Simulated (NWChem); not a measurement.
# C$_{2}$H$_{4}$O$_{2}$Si; SMILES C1O[SiH2]OC=1

```xyz
9

C      0.0000    -0.6696     1.2613
C      0.0000     0.6696     1.2613
O      0.0000     1.2533     0.0160
Si     0.0000     0.0000    -1.1216
O      0.0000    -1.2533     0.0160
H      0.0000    -1.3398     2.1199
H      0.0000     1.3398     2.1199
H     -1.2241     0.0000    -1.9652
H      1.2241     0.0000    -1.9652
```
Atoms are numbered in this order, from 1.

Results from NWChem. The geometry was optimised at PBE0/def2-SVP.

Question: Estimate the computed values for CAM-B3LYP/def2-TZVP. Quantities: highest occupied level (eV); orbital gap (eV); dipole (D).

Answer: 
```json
{
 "highest occupied level (eV)": "-7.52",
 "orbital gap (eV)": "8.43",
 "dipole (D)": "0.00"
}
```
